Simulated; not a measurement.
Mulliken charges of CH$_{5}$BFNSi (`FC1NB[SiH2]1`) from B3LYP/def2-TZVPP (PBE0-D4/def2-TZVP geometry).

| atom | x (Å) | y (Å) | z (Å) | charge (e) |
| --- | --- | --- | --- | --- |
| F1 | 0.263 | -0.642 | 2.008 | -0.241 |
| C2 | 0.630 | -0.077 | 0.796 | 0.096 |
| N3 | 0.442 | -1.015 | -0.287 | -0.112 |
| B4 | -0.468 | -0.503 | -1.220 | -0.037 |
| Si5 | -0.665 | 1.110 | -0.032 | 0.154 |
| H6 | 1.674 | 0.233 | 0.905 | 0.094 |
| H7 | 0.971 | -1.880 | -0.308 | 0.141 |
| H8 | -0.765 | -1.027 | -2.247 | 0.039 |
| H9 | -1.870 | 1.305 | 0.816 | -0.059 |
| H10 | -0.129 | 2.443 | -0.427 | -0.076 |

By hand: the dipole of these point charges (1 e Å = 4.8032 D).

Σ q r = (0.247, -0.095, -0.397) e Å, of length 0.477 e Å = 2.29 D.

How does the dipole of the full density compare? (Estimate.)

The calculation gave: (0.253, -0.053, -0.234) e Å, 1.67 D; the point charges give 1.37 times that, at 15° from its direction.

Point charges leave out the atoms' own dipoles, such as those of lone pairs, and Mulliken's split depends on the basis, so the two needn't agree.

B3LYP here is the variant with VWN-RPA as its local correlation; programs differ in this.

Wall-clock times of runs on this molecule (10 atoms): PBE0-D4/def2-TZVPP single point, 0.85 s; PBE0-D4/def2-TZVP relaxation, 9 s. They ran on 4 threads of AMD EPYC 9R45. The hosts were shared, and the program was a development build.
